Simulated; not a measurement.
Trend from Ne3+ to Rn3+: ionisation energy by Delta-SCF between NIST ground configurations, and size. All-electron calculation, Dirac Kohn-Sham, BLYP, spin-unpolarised, spherical densities, finite nucleus; open shells fill j = l - 1/2 first; Fermi nuclear charge, rms radius of each element as measured or else 0.836 A^(1/3) + 0.57 fm. Program: a radial shooting solver on a logarithmic mesh with Libxc functionals.

species      configuration  IE (eV)  NIST (eV)       kind  outermost  <r> outermost (bohr)  r at 0.001 e/bohr^3 (bohr)
Ne3+          [He] 2s2 2p3   94.643     97.190  semi-emp.      2s1/2                 0.796                        2.18
Ar3+          [Ne] 3s2 3p3   57.391       59.6  semi-emp.      3p3/2                  1.40                        2.99
Kr3+     [Ar] 3d10 4s2 4p3   49.301       50.9       exp.      4p3/2                  1.68                        3.27
Xe3+     [Kr] 4d10 5s2 5p3   41.470       42.2       exp.      5p3/2                  2.04                        3.64
Rn3+              [Hg] 6p3   37.670         37     theory      6p3/2                  2.24                        3.74

Reference values: NIST Atomic Spectra Database (exp. = measured, semi-emp. = semi-empirical, theory = theoretical value adopted there). Spin polarisation and multiplet splitting are left out, so open shells lie too high by an amount that depends on their filling.

Beside tabulated values, note that spin-unpolarised runs miss the spin-polarisation part of the exchange energy of open shells.

Run times: 10 timed runs behind this needed 0.04 to 0.18 s of wall time each (median 0.11 s), on one thread (processor not recorded).
